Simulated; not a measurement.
Computed with an electronic-structure code on PBE0-D4/def2-TZVP structures; ΔE is electronic, products minus reactants. CCSD(T)/CBS adds triple-zeta CCSD(T) − MP2 to the extrapolated MP2 energy (def2 sets, frozen cores). This one scheme is used for every species. Functionals use def2-TZVPP. B3LYP here is the variant with VWN-RPA as its local correlation; programs differ in this. For Ge outer-core shells are correlated without core-valence functions, which leaves a few kJ/mol of doubt a bond. Scalar relativity is left out up to krypton. Each species was taken in one conformer, which may not be the lowest.

Reaction (ligand exchange at the Si–C bond): `O[SiH2]C[SiH2]O` + `[NH2][GeH2][OH]` → `O[SiH2][NH][GeH2][OH]` + `C[SiH2]O`

`O[SiH2]C[SiH2]O`:

Cartesian coordinates in Å:
```
O -2.172 -0.381 0.126
Si -1.273 0.934 0.527
C 0.493 0.427 0.903
Si 1.326 -0.422 -0.518
O 0.196 -1.481 -1.133
H -1.700 -1.004 -0.440
H -1.235 1.943 -0.571
H -1.921 1.549 1.713
H 0.492 -0.233 1.776
H 1.074 1.319 1.164
H 1.720 0.560 -1.566
H 2.544 -1.176 -0.113
H 0.455 -2.035 -1.870
```

`[NH2][GeH2][OH]`:

Z-matrix (Å, degrees):
```
Ge
O 1 1.780
N 1 1.819 2 104.8
H 1 1.538 2 111.2 3 -115.1
H 1 1.549 2 106.5 3 123.0
H 2 0.959 1 112.2 3 -147.4
H 3 1.009 1 115.8 2 -150.0
H 3 1.009 1 117.0 2 77.3
```

`O[SiH2][NH][GeH2][OH]`:

Z-matrix (Å, degrees):
```
Si
N 1 1.729
O 1 1.638 2 108.4
H 1 1.484 2 113.5 3 -116.5
H 1 1.490 2 106.8 3 123.6
Ge 2 1.816 1 123.7 3 16.7
H 2 1.009 1 117.3 3 -138.1
H 3 0.968 1 114.5 2 30.2
O 6 1.800 2 104.2 1 -50.0
H 6 1.537 2 109.3 1 -167.5
H 6 1.537 2 112.5 1 65.8
H 9 0.960 6 113.5 2 159.2
```

`C[SiH2]O`:

Cartesian coordinates in Å:
```
C -1.109 -0.229 0.307
Si 0.659 0.344 0.167
O 1.538 -0.563 -0.897
H -1.641 0.368 1.054
H -1.157 -1.277 0.612
H -1.640 -0.124 -0.642
H 1.360 0.196 1.466
H 0.670 1.779 -0.239
H 1.321 -0.494 -1.827
```

Is it downhill or uphill in electronic energy at CCSD(T)/CBS, and by how much? (Best estimate.)

Computed: Downhill: ΔE = -65.1 kJ/mol.

What do these levels give: PBE-D4, B3LYP-D4, ωB97X-V, ωB97M-V, PBE, r2SCAN, MP2/def2-TZVPP, CCSD/def2-TZVPP, CCSD(T)/def2-TZVPP, HF/def2-QZVPP, SCS-MP2/def2-QZVPP, CCSD/CBS(def2)? (Estimate.)

The program gave: PBE-D4 -57.4, B3LYP-D4 -66.1, ωB97X-V -63.8, ωB97M-V -64.0, PBE -57.6, r2SCAN -63.4, MP2/def2-TZVPP -66.9, CCSD/def2-TZVPP -66.6, CCSD(T)/def2-TZVPP -65.9, HF/def2-QZVPP -73.4, SCS-MP2/def2-QZVPP -68.0, CCSD/CBS(def2) -65.9 kJ/mol.

Largest T1 diagnostic among the species: 0.012.

In def2-TZVPP, CCSD(T) changes the Hartree–Fock value by +7.2 kJ/mol (the triples alone add +0.7 kJ/mol) and MP2 changes it by +6.2 kJ/mol.

Wall times of runs on species here (8 to 13 atoms): PBE0-D4/def2-TZVPP single point (4 runs), 2.5 to 12 s each on 2 threads, plus one NVIDIA H100 GPU for 2 of the runs; wB97X-V/def2-TZVPP single point (4 runs), 6.5 to 8 s each on 2 threads, plus one NVIDIA H100 GPU for 2 of the runs; B97M-V/def2-TZVPP single point (2 runs), 8.5 to 19 s each on 2 threads; PBE0-D4/def2-TZVP vibrational analysis (2 runs), 89 s to 2.1 min each on 2 threads. They ran on AMD EPYC 7R13 or Arm Neoverse V1 (where recorded). Some hosts and some GPUs were shared, so the times are rough. The program was a development build.
